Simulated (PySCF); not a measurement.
An unknown is described by computed data only.

Formula: C9H9N.

* Rotational structure: rotational constants A, B, C: 4.537, 0.567, 0.507 GHz [GFN2-xTB]
* NMR, other nuclei: isotropic shieldings of nuclei other than C and H, by class: 221 (1 N) ppm [GIAO PBE0/pcSseg-1]
* 1H NMR: chemical shifts (computed TMS as zero) by class: 7.72 (2 H), 7.59 (2 H), 7.52 (1 H), 3.83 (2 H), 0.98 (2 H) ppm [GIAO PBE0/pcSseg-1]
* Dipole: 1.16 D [PBE0/pcSseg-1]
* 13C NMR: chemical shifts (computed TMS as zero) by class: 138.0 (2 C), 133.7 (2 C), 132.8 (1 C), 128.3 (1 C), 101.8 (1 C), 91.2 (1 C), 36.6 (1 C) ppm [GIAO PBE0/pcSseg-1]

Gas-phase values; electronic properties from PySCF, density fitting. Levels stand in brackets. Isolated species at its GFN2-xTB geometry (one conformer only). Each NMR value is the plain mean over a class of atoms that symmetry, rotation or inversion makes alike.

Problem. Propose a structure and show how it fits.

Solution. Numbering: `[NH2:1][CH2:2][C:3]#[C:4][c:5]1[cH:6][cH:7][cH:8][cH:9][cH:10]1`. Its formula, C9H9N, gives 6 degrees of unsaturation: 1 ring and 5 π bonds in the structure found (Kekulé form). 9 carbons fall into 7 classes; from least to most shielded: aromatic CH carbon [C6/C10] (138.0 ppm, 2 C), aromatic CH carbon [C7/C9] (133.7 ppm, 2 C), aromatic CH carbon [C8] (132.8 ppm), substituted aromatic carbon [C5] (128.3 ppm), alkyne carbon [C3] (101.8 ppm), alkyne carbon [C4] (91.2 ppm), chain sp3 carbon bound to nitrogen [C2] (36.6 ppm). Hydrogen classes from least to most shielded: 2 H on the ortho carbons, C6/C10 (7.72 ppm), 2 H on the meta carbons, C7/C9 (7.59 ppm), 1 H on the para carbon, C8 (7.52 ppm), 2 H on an sp3 carbon bound to nitrogen, C2 (3.83 ppm), 2 H on a primary amine nitrogen, N1 (0.98 ppm). The other shieldings belong to: 221 ppm, primary amine nitrogen [N1]. By its constants the optimised geometry is an asymmetric top. Structure: `NCC#Cc1ccccc1`. Computed isomers that give other values at the same levels: `Nc1ccc2c(c1)C=CC2` (13C chemical shifts (computed TMS as zero) by class: 151.8 (1 C), 151.3 (1 C), 143.2 (1 C), 139.6 (1 C), 137.6 (1 C), 129.8 (1 C), 113.7 (1 C), 109.6 (1 C), 42.2 (1 C) ppm); `Cc1c[nH]c2ccccc12` (13C chemical shifts (computed TMS as zero) by class: 140.2 (1 C), 132.3 (1 C), 127.0 (1 C), 124.8 (1 C), 124.1 (1 C), 123.7 (1 C), 117.2 (1 C), 114.3 (1 C), 12.6 (1 C) ppm); `CCCCC#CC#CC#N` (13C chemical shifts (computed TMS as zero) by class: 112.6 (1 C), 89.7 (1 C), 72.3 (1 C), 71.9 (1 C), 55.9 (1 C), 36.2 (1 C), 28.7 (1 C), 22.9 (1 C), 16.8 (1 C) ppm). The assignments are read from this structure; whether some other isomer fits the data as well wasn't checked.

The values belong to the conformer `[NH2:1][CH2:2][C:3]#[C:4][c:5]1[cH:6][cH:7][cH:8][cH:9][cH:10]1`: H–N1–C2–C3 59°, H–N1–C2–C3 -60°.

Cost: 4 timed runs behind this (PBE0/pcSseg-1 NMR shielding; inputs of 19 atoms) took 43 to 63 s of wall time each, on one thread (processor not recorded).
